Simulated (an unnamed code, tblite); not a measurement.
Spin states of C10H11BOs (relaxed from a model of OsCp(C5H4BH2), whose bonding it doesn't keep), each relaxed with r2SCAN-D4/def2-SVP in the unnamed code. Electronic energies in the gas phase.

In the def2 sets Os takes a core potential; there is no spin–orbit coupling. The xTB rows come from tblite. HSE06 is defined as in plane-wave codes, on full-range PBE exchange. Correlated methods freeze 11 core orbitals; core or outer-core shells of Os are correlated, in sets that lack core-valence functions. The rows differ in basis, and correlated rows in double-zeta sets carry the largest basis error. Single mean-field runs in def2-TZVP are fitted with def2-universal-jkfit.

Singlet geometry:

```tsv
atom	x (Å)	y (Å)	z (Å)
Os1	0.0835	-0.1832	-0.0275
C2	1.2177	-0.8916	-1.8021
C3	1.9012	0.2357	-1.2353
C4	1.0164	1.3607	-1.2941
C5	-0.2156	0.9258	-1.9105
C6	-0.0843	-0.4645	-2.2277
H7	1.6173	-1.9022	-1.8886
H8	2.9127	0.2346	-0.8293
H9	1.2388	2.3714	-0.9534
H10	-1.0841	1.5511	-2.1142
H11	-0.8401	-1.0889	-2.7040
C12	-1.0286	0.4108	1.7290
B13	-1.2359	1.7907	1.0990
C14	0.3017	-0.0178	2.1407
C15	0.4726	-1.3948	1.7969
C16	-0.7432	-1.8563	1.1838
C17	-1.6650	-0.7646	1.1490
H18	-2.2387	2.0132	0.4549
H19	-0.4591	2.6880	1.3470
H20	1.0518	0.6263	2.6007
H21	1.3690	-1.9949	1.9576
H22	-0.9189	-2.8634	0.8037
H23	-2.6693	-0.7863	0.7245
```

Triplet geometry:

```
atom   x (Å)   y (Å)   z (Å)
 Os1   0.097   0.001  -0.156
  C2   2.137  -0.284   1.095
  C3   1.712   1.046   1.289
  C4   1.609   1.681   0.001
  C5   2.032   0.733  -0.992
  C6   2.323  -0.499  -0.314
  H7   2.252  -1.041   1.871
  H8   1.436   1.498   2.243
  H9   1.330   2.719  -0.180
 H10   2.130   0.922  -2.061
 H11   2.670  -1.423  -0.776
 C12  -1.799  -0.394  -0.891
 B13  -1.004   0.017  -2.159
 C14  -2.041   0.593   0.163
 C15  -2.177  -0.087   1.435
 C16  -1.829  -1.420   1.249
 C17  -1.478  -1.611  -0.140
 H18  -0.510  -0.850  -2.859
 H19  -1.123   1.141  -2.608
 H20  -2.320   1.631  -0.026
 H21  -2.437   0.386   2.384
 H22  -1.771  -2.184   2.027
 H23  -1.241  -2.574  -0.596
```

Only these spin states were relaxed. The triplet has other bonds than the singlet, so the gap mixes isomer and spin.

Second-order perturbation terms are unreliable where d shells bring near-degenerate states, and here MP2/def2-SVP lies more than 0.4 eV from the median of the functionals without such a term.

```csv
level,triplet − singlet (kJ/mol),lowest of these
GFN2-xTB,102.0,singlet
PBE-D4/def2-TZVP,247.9,singlet
r2SCAN-D4/def2-TZVP,241.0,singlet
PBE0-D4/def2-TZVP,261.4,singlet
```

Task: Estimate the rows for HF/def2-SVP, HF/def2-TZVP, HSE06-D4/def2-TZVP, MP2/def2-SVP.

Result: 
```tsv
level	triplet − singlet (kJ/mol)	lowest of these	remarks
HF/def2-SVP	192.4	singlet	test for broken spin undecided (singlet)
HF/def2-TZVP	200.9	singlet	test for broken spin undecided (singlet)
HSE06-D4/def2-TZVP	260.8	singlet	–
MP2/def2-SVP	331.1	singlet	test for broken spin undecided (singlet)
```

The xTB methods have no spin-polarisation term.

Task: How do the metal–ligand distances follow the spin state?

Result: 
| state | donor atoms | mean metal–ligand distance (Å) | range (Å) | Mulliken spin on the metal (PBE0) |
| --- | --- | --- | --- | --- |
| singlet | 11 | 2.244 | 2.16–2.63 | 0 |
| triplet | 9 | 2.273 | 2.07–2.41 | 1.51 |

⟨S²⟩ at PBE0-D4/def2-TZVP: singlet 0.00 (pure 0.00), triplet 2.01 (pure 2.00).

Run times (inputs of 23 atoms; wall time, on AMD EPYC 7R13): PBE-D4/def2-TZVP single point in the unnamed code (2 runs), 6 to 6.5 s each on one NVIDIA H100 GPU, with 2 threads; PBE0-D4/def2-TZVP single point in the unnamed code (2 runs), 4.7 to 8.5 s each on one NVIDIA H100 GPU, with 2 threads; r2SCAN-D4/def2-TZVP single point in the unnamed code (2 runs), 6 to 8 s each on one NVIDIA H100 GPU, with 2 threads; MP2/def2-TZVP single point in the unnamed code (2 runs), 10 to 13 s each on one NVIDIA H100 GPU, with 2 threads; r2SCAN-D4/def2-SVP relaxation in the unnamed code (2 runs), 47 s to 2.5 min each on one NVIDIA H100 GPU, with 2 threads. The hosts and some GPUs were shared, so the times are rough. The unnamed code was a development build.
